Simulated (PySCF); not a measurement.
## How methods differ on the ionisation energy of Lr⁺

Lr⁺ [Rn] 5f14 7s2 → Lr²⁺ [Rn] 5f14 7s1 [7s1/2^1, M_J = 1/2], as a difference of total energies. All numbers are calculated (PySCF 2.14, the two-component X2C-1e Hamiltonian, in dyall-v2z with one added diffuse shell each of s, p, d, f type (27s24p18d13f, 280 functions)). Correlated levels: [Xe] 4f14 5d10 frozen; the 244 highest virtual spinors dropped. "Screened" scales the spin-orbit matrix elements by Boettger's factors to mimic the two-electron term; Breit and QED terms are absent.

```csv
method,ionisation energy (eV),difference from reference (eV)
GHF (screened spin-orbit),13.106,-1.434
GMP2 (screened spin-orbit),14.361,-0.179
GCCSD (screened spin-orbit),14.257,-0.283
```

Reference: 14.54 ± 0.04 eV (theoretical estimate listed by NIST; NIST Atomic Spectra Database, ionization energies).
